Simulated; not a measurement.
C3H8SSi, SMILES `C=CS[SiH2]C`. The species carries charge 0 and has multiplicity 1.

```csv
atom,x (Å),y (Å),z (Å)
C1,-2.370,0.755,1.911
C2,-1.562,0.071,1.112
S3,-0.739,0.788,-0.267
Si4,1.005,-0.454,-0.335
C5,1.878,-0.099,-1.942
H6,-2.529,1.820,1.793
H7,-2.904,0.251,2.708
H8,-1.418,-0.997,1.249
H9,0.561,-1.872,-0.241
H10,1.893,-0.178,0.827
H11,2.784,-0.706,-2.019
H12,2.167,0.952,-2.002
H13,1.234,-0.330,-2.793
```

(1) List the harmonic frequencies (cm⁻¹, unscaled) at PBE0-D4/def2-TZVP. (An estimate is asked.)

(2) Is this a minimum?

(3) Give the ideal-gas thermochemistry at 298.15 K and 1 bar (rigid rotor, harmonic oscillator; point group C1, symmetry number 1).

Answers

(1) The calculation gave: 44, 62, 122, 154, 216, 366, 492, 527, 618, 644, 696, 728, 750, 875, 893, 929, 964, 999, 1045, 1277, 1302, 1414, 1446, 1451, 1665, 2203, 2210, 3055, 3140, 3147, 3158, 3171, 3253.

(2) Yes, all 33 modes are real.

(3) Zero-point energy 257.3 kJ/mol; H(298) − E = 280.9 kJ/mol; entropy 372.7 J/(mol·K), of which translation 166.8, rotation 113.8, vibration 92.0; G(298) − E = 169.8 kJ/mol. Modes under 100 cm⁻¹ are hindered rotations or soft bends, so the harmonic entropy is rough.

Wall-clock times of runs on this molecule (13 atoms): PBE0-D4/def2-TZVP relaxation, 75 s; PBE0-D4/def2-TZVP vibrational analysis, 3.3 min. They ran on 4 threads of Arm Neoverse V2. The hosts were shared with other jobs. The program was a development build.
